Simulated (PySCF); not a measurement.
C4H12BN2, charge +1, singlet, at a GFN2-xTB geometry (a state made from the parent by changing its charge); R2SCAN/STO-3G in PySCF.

PySCF was given this input:
```python
from pyscf import gto, scf, dft

mol = gto.Mole()
mol.atom = '''
    C     2.01675886    0.23151168    1.38294083
    N     1.32234324   -0.02205322    0.12666687
    C     2.23379594   -0.30239981   -0.97578143
    B     0.00000000    0.00000000   -0.00000000
    N    -1.32234324    0.02205322   -0.12666687
    C    -2.08024947    1.21961586   -0.46748114
    C    -2.17030533   -1.14872773    0.06032174
    H     2.68147743    1.08821617    1.26584784
    H     1.30842488    0.43639747    2.18144032
    H     2.61577666   -0.63962242    1.65090944
    H     1.68350291   -0.48629500   -1.89484443
    H     2.90123465    0.54761311   -1.12243654
    H     2.83553388   -1.18022548   -0.73737493
    H    -2.63374307    1.05025871   -1.39185504
    H    -1.41814776    2.07140480   -0.59936580
    H    -2.79208370    1.43977688    0.32896425
    H    -1.57378004   -2.02150728    0.31276991
    H    -2.72492761   -1.34776757   -0.85743715
    H    -2.88326824   -0.95824940    0.86338214
'''
mol.basis = 'sto-3g'
mol.charge = 1
mol.verbose = 4
mol.build()

mf = dft.RKS(mol)
mf.xc = 'r2scan'
mf.kernel()
```

The log (banner, timings and long lists left out):

```
PySCF version 2.14.0

[INPUT] verbose = 4
[INPUT] num. atoms = 19
[INPUT] num. electrons = 54
[INPUT] charge = 1
[INPUT] spin (= nelec alpha-beta = 2S) = 0
[INPUT] symmetry False subgroup None
[INPUT] Mole.unit = angstrom
[INPUT] Symbol           X                Y                Z      unit          X                Y                Z       unit  Magmom
[INPUT]  1 C      2.016758860000   0.231511680000   1.382940830000 AA    3.811121904690   0.437493669838   2.613379415179 Bohr   0.0
[INPUT]  2 N      1.322343240000  -0.022053220000   0.126666870000 AA    2.498866566270  -0.041674545965   0.239365693356 Bohr   0.0
[INPUT]  3 C      2.233795940000  -0.302399810000  -0.975781430000 AA    4.221262544765  -0.571452821021  -1.843959660136 Bohr   0.0
[INPUT]  4 B      0.000000000000   0.000000000000   0.000000000000 AA    0.000000000000   0.000000000000   0.000000000000 Bohr   0.0
[INPUT]  5 N     -1.322343240000   0.022053220000  -0.126666870000 AA   -2.498866566270   0.041674545965  -0.239365693356 Bohr   0.0
[INPUT]  6 C     -2.080249470000   1.219615860000  -0.467481140000 AA   -3.931101769072   2.304739952576  -0.883411322999 Bohr   0.0
[INPUT]  7 C     -2.170305330000  -1.148727730000   0.060321740000 AA   -4.101282680384  -2.170780801393   0.113991567957 Bohr   0.0
[INPUT]  8 H      2.681477430000   1.088216170000   1.265847840000 AA    5.067257951903   2.056430525623   2.392105732972 Bohr   0.0
[INPUT]  9 H      1.308424880000   0.436397470000   2.181440320000 AA    2.472564677767   0.824671699753   4.122324761884 Bohr   0.0
[INPUT] 10 H      2.615776660000  -0.639622420000   1.650909440000 AA    4.943101490430  -1.208711196932   3.119766698059 Bohr   0.0
[INPUT] 11 H      1.683502910000  -0.486295000000  -1.894844430000 AA    3.181359429808  -0.918964365745  -3.580737021358 Bohr   0.0
[INPUT] 12 H      2.901234650000   0.547613110000  -1.122436540000 AA    5.482538911598   1.034838800121  -2.121097652804 Bohr   0.0
[INPUT] 13 H      2.835533880000  -1.180225480000  -0.737374930000 AA    5.358382450125  -2.230302922433  -1.393436668820 Bohr   0.0
[INPUT] 14 H     -2.633743070000   1.050258710000  -1.391855040000 AA   -4.977053084771   1.984701321839  -2.630224830696 Bohr   0.0
[INPUT] 15 H     -1.418147760000   2.071404800000  -0.599365800000 AA   -2.679910870565   3.914387765109  -1.132637210431 Bohr   0.0
[INPUT] 16 H     -2.792083700000   1.439776880000   0.328964250000 AA   -5.276273509862   2.720783983681   0.621652337273 Bohr   0.0
[INPUT] 17 H     -1.573780040000  -2.021507280000   0.312769910000 AA   -2.974013255907  -3.820095118014   0.591049469905 Bohr   0.0
[INPUT] 18 H     -2.724927610000  -1.347767570000  -0.857437150000 AA   -5.149366892166  -2.546911586871  -1.620321382528 Bohr   0.0
[INPUT] 19 H     -2.883268240000  -0.958249400000   0.863382140000 AA   -5.448587317257  -1.810828925029   1.631555785441 Bohr   0.0

nuclear repulsion = 297.814234432632
number of shells = 33
number of NR pGTOs = 141
number of NR cGTOs = 47
basis = sto-3g
ecp = {}

******** <class 'pyscf.dft.rks.RKS'> ********
method = RKS
initial guess = minao
damping factor = 0
level_shift factor = 0
DIIS = <class 'pyscf.scf.diis.CDIIS'>
diis_start_cycle = 1
diis_space = 8
diis_damp = 0
SCF conv_tol = 1e-09
SCF conv_tol_grad = None
SCF max_cycles = 50
direct_scf = True
direct_scf_tol = 1e-13
XC library pyscf.dft.libxc version 7.1.2
    S. Lehtola, C. Steigemann, M. J. T. Oliveira, and M. A. L. Marques,  SoftwareX 7, 1–5 (2018)
XC functionals = r2scan
    J. W. Furness, A. D. Kaplan, J. Ning, J. P. Perdew, and J. Sun,  J. Phys. Chem. Lett. 11, 8208–8215 (2020)
    J. W. Furness, A. D. Kaplan, J. Ning, J. P. Perdew, and J. Sun,  J. Phys. Chem. Lett. 11, 9248–9248 (2020)
    J. W. Furness, A. D. Kaplan, J. Ning, J. P. Perdew, and J. Sun,  J. Phys. Chem. Lett. 11, 8208–8215 (2020)
    J. W. Furness, A. D. Kaplan, J. Ning, J. P. Perdew, and J. Sun,  J. Phys. Chem. Lett. 11, 9248–9248 (2020)
radial grids:
    Treutler-Ahlrichs [JCP 102, 346 (1995); DOI:10.1063/1.469408] (M4) radial grids

becke partition: Becke, JCP 88, 2547 (1988); DOI:10.1063/1.454033
pruning grids: <function nwchem_prune>
grids dens level: 3
symmetrized grids: False
atomic radii adjust function: <function treutler_atomic_radii_adjust>
small_rho_cutoff = 0
Set gradient conv threshold to 3.16228e-05
Initial guess from minao.
tot grids = 216024
init E= -290.828876811918
  HOMO = -0.287235388371002  LUMO = 0.00904886474951701  gap/eV = 8.06231
cycle= 1 E= -290.063718391332  delta_E= 0.765  |g|= 0.239  |ddm|= 5.38
  HOMO = -0.400245815426057  LUMO = -0.150869359783335  gap/eV = 6.78588
cycle= 2 E= -290.020935857094  delta_E= 0.0428  |g|= 0.443  |ddm|= 0.936
  HOMO = -0.402663731614981  LUMO = -0.131957869094136  gap/eV = 7.36628
cycle= 3 E= -290.083816622589  delta_E= -0.0629  |g|= 0.0248  |ddm|= 0.599
  HOMO = -0.396470710486464  LUMO = -0.124498213481772  gap/eV = 7.40075
cycle= 4 E= -290.08399796482  delta_E= -0.000181  |g|= 0.00635  |ddm|= 0.0419
  HOMO = -0.397996955551906  LUMO = -0.126646699558564  gap/eV = 7.38382
cycle= 5 E= -290.084015537959  delta_E= -1.76e-05  |g|= 0.000272  |ddm|= 0.0115
  HOMO = -0.398032652596588  LUMO = -0.126708197012964  gap/eV = 7.38311
cycle= 6 E= -290.084015561465  delta_E= -2.35e-08  |g|= 0.000132  |ddm|= 0.000598
  HOMO = -0.398020887703695  LUMO = -0.126689188356177  gap/eV = 7.38331
cycle= 7 E= -290.084015567356  delta_E= -5.89e-09  |g|= 2.34e-05  |ddm|= 0.000208
  HOMO = -0.398022009079973  LUMO = -0.126690168147792  gap/eV = 7.38332
cycle= 8 E= -290.084015567519  delta_E= -1.63e-10  |g|= 6.04e-06  |ddm|= 3.56e-05
  HOMO = -0.398021047524763  LUMO = -0.126690538535577  gap/eV = 7.38328
Extra cycle  E= -290.084015567489  delta_E= 3.02e-11  |g|= 1.18e-05  |ddm|= 2.2e-05
converged SCF energy = -290.084015567489
```
